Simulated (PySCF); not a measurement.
Isomers of C2H8N2Si2, mass 116.023 u with the commonest isotopes. Computed with PBE0-D3(BJ)/def2-SVP geometry optimisation, gas phase in PySCF 2.14.0. One conformer each, none proved a minimum here; rigid rotors.

Question: Order these by dipole moment, smallest first.
A. `[CH2:1]=[CH:2][SiH:3]1[NH:4][SiH2:5][NH:6]1` with C1–C2–Si3–N4 4°
B. `[CH:1]#[C:2][SiH2:3][NH:4][SiH2:5][NH2:6]` with C2–Si3–N4–Si5 70°, Si3–N4–Si5–N6 -18°, N4–Si5–N6–H -61° and 137°
C. `[N:1]#[C:2][CH2:3][SiH2:4][SiH2:5][NH2:6]` with C2–C3–Si4–Si5 -59°, C3–Si4–Si5–N6 5°, Si4–Si5–N6–H 58° and -162°
D. `[CH2:1]=[CH:2][N:3]1[SiH2:4][NH:5][SiH2:6]1` with C1–C2–N3–Si4 180°

Answer: A (0.63 D), B (1.26 D), D (1.84 D), C (2.54 D).

Question: Order these by rotational constant A, largest first.
A. `[CH2:1]=[CH:2][SiH:3]1[NH:4][SiH2:5][NH:6]1` with C1–C2–Si3–N4 4°
B. `[N:1]#[C:2][CH2:3][SiH2:4][SiH2:5][NH2:6]` with C2–C3–Si4–Si5 -59°, C3–Si4–Si5–N6 5°, Si4–Si5–N6–H 58° and -162°
C. `[CH:1]#[C:2][SiH2:3][NH:4][SiH2:5][NH2:6]` with C2–Si3–N4–Si5 70°, Si3–N4–Si5–N6 -18°, N4–Si5–N6–H -61° and 137°
D. `[CH2:1]=[CH:2][N:3]1[SiH2:4][NH:5][SiH2:6]1` with C1–C2–N3–Si4 180°

Answer: A (4778 MHz), D (4148 MHz), C (3471 MHz), B (2748 MHz).

Question: Order these by out-of-plane moment Σ m c² = (Ia + Ib − Ic)/2, largest first.
A. `[CH2:1]=[CH:2][N:3]1[SiH2:4][NH:5][SiH2:6]1` with C1–C2–N3–Si4 180°
B. `[N:1]#[C:2][CH2:3][SiH2:4][SiH2:5][NH2:6]` with C2–C3–Si4–Si5 -59°, C3–Si4–Si5–N6 5°, Si4–Si5–N6–H 58° and -162°
C. `[CH:1]#[C:2][SiH2:3][NH:4][SiH2:5][NH2:6]` with C2–Si3–N4–Si5 70°, Si3–N4–Si5–N6 -18°, N4–Si5–N6–H -61° and 137°
D. `[CH2:1]=[CH:2][SiH:3]1[NH:4][SiH2:5][NH:6]1` with C1–C2–Si3–N4 4°

Answer: D (38.11 u·Å²), C (26.28 u·Å²), B (25.27 u·Å²), A (5.87 u·Å²).

```json
{"SMILES": "C=CN1[SiH2]N[SiH2]1", "point group": "Cs", "Ia (u·Å²)": "121.83", "Ib (u·Å²)": "264.55", "Ic (u·Å²)": "374.64", "κ": "-0.60", "μa (D)": "1.84", "μb (D)": "0.06", "μc (D)": "0.02"}
{"SMILES": "C=C[SiH]1N[SiH2]N1", "point group": "C1", "Ia (u·Å²)": "105.78", "Ib (u·Å²)": "313.47", "Ic (u·Å²)": "343.02", "κ": "-0.92", "μa (D)": "0.57", "μb (D)": "0.14", "μc (D)": "0.24"}
{"SMILES": "C#C[SiH2]N[SiH2]N", "point group": "C1", "Ia (u·Å²)": "145.59", "Ib (u·Å²)": "335.72", "Ic (u·Å²)": "428.75", "κ": "-0.72", "μa (D)": "0.01", "μb (D)": "1.18", "μc (D)": "0.45"}
{"SMILES": "N#CC[SiH2][SiH2]N", "point group": "C1", "Ia (u·Å²)": "183.89", "Ib (u·Å²)": "287.86", "Ic (u·Å²)": "421.20", "κ": "-0.28", "μa (D)": "1.33", "μb (D)": "1.42", "μc (D)": "1.64"}
```

Cost: 4 timed runs behind this (PBE0-D3(BJ)/def2-SVP geometry optimisation; inputs of 14 atoms) needed 47 s to 1.7 min of wall time each, on one thread of Arm Neoverse V1 or Arm Neoverse V2. The hosts were shared, so the times are rough.
